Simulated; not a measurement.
Ti(NEt2)F3 (C4H10F3NTi). Total charge 0; triplet. Geometry r2SCAN-D4/def2-SVP, that of the neutral singlet.

Cartesian coordinates in Å:
```
Ti -1.0469 0.1359 -1.9693
N -0.2177 -0.0805 -0.3345
C -0.4780 -1.0890 0.6825
C 0.6311 -2.1314 0.7999
C 0.7752 0.9533 -0.0527
C 0.2668 2.0389 0.8908
H -1.4280 -1.5882 0.4274
H -0.6413 -0.5946 1.6606
H 0.7685 -2.6608 -0.1559
H 1.5943 -1.6763 1.0791
H 0.3775 -2.8732 1.5733
H 1.6979 0.4838 0.3400
H 1.0759 1.4124 -1.0147
H -0.6142 2.5348 0.4549
H -0.0167 1.6244 1.8708
H 1.0460 2.7981 1.0608
F 0.1863 0.0691 -3.2276
F -1.7190 1.7675 -1.9822
F -2.2579 -1.1243 -2.1033
```

At PBE0-D4/def2-TZVP a singlet of charge 0 lies 3.16 eV below the triplet at the same geometry.

Problem. Estimate the α-spin orbital energies around the gap (eV) with PBE-D4/def2-TZVP, r2SCAN-D4/def2-TZVP, PBE0-D4/def2-TZVP.

Solution. 
```
orbital  PBE-D4/def2-TZVP  r2SCAN-D4/def2-TZVP  PBE0-D4/def2-TZVP
 HOMO−5             -8.45                -8.86             -10.32
 HOMO−4             -8.36                -8.76             -10.19
 HOMO−3             -8.26                -8.69             -10.05
 HOMO−2             -8.11                -8.52              -9.98
 HOMO−1             -7.71                -8.27              -9.49
   HOMO             -1.54                -1.92              -3.66
   LUMO             -1.13                -1.02               0.12
 LUMO+1             -0.63                -0.25               0.20
 LUMO+2             -0.32                 0.02               0.79
 LUMO+3              0.18                 0.50               1.04
 LUMO+4              0.24                 0.76               1.08
 LUMO+5              0.42                 1.05               1.48
 β HOMO             -8.06                -8.43              -9.74
 β LUMO             -6.15                -5.77              -5.03
```

Wall-clock times with 19 atoms in the input: PBE-D4/def2-TZVP single point, 16 s; r2SCAN-D4/def2-TZVP single point, 43 s; PBE0-D4/def2-TZVP single point, 50 s. They ran on 4 threads of Arm Neoverse V2. Launch command: `dft run in.yaml --threads 4 --pin off --events-out ev --progress --plain --max-ram 4787MiB`. Each time covers all that its run computed. The hosts were shared, so the times are rough. The program was a development build.
